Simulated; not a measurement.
All-electron atom: the sulfur ion S5+ in [Ne] 3s1. Method: scalar-relativistic Kohn-Sham, PBE, spin-polarised, spherical densities, finite nucleus; open shells are filled with parallel spins first; Fermi nuclear charge, rms radius 3.2611 fm; computed with a radial shooting solver on a logarithmic mesh with Libxc functionals.

X-ray form factor f0, the Fourier transform of the density (f0(0) = 11):

| sin(theta)/lambda (1/angstrom) | f0 (electrons) |
|---|---|
| 0.05 | 10.922 |
| 0.1 | 10.700 |
| 0.15 | 10.359 |
| 0.2 | 9.936 |
| 0.25 | 9.467 |
| 0.3 | 8.979 |
| 0.4 | 8.017 |
| 0.5 | 7.107 |
| 0.6 | 6.251 |
| 0.8 | 4.720 |
| 1 | 3.515 |
| 1.25 | 2.509 |
| 1.5 | 1.928 |
| 2 | 1.412 |

The calculation behind this took 3 s (wall time) on one thread (processor not recorded).
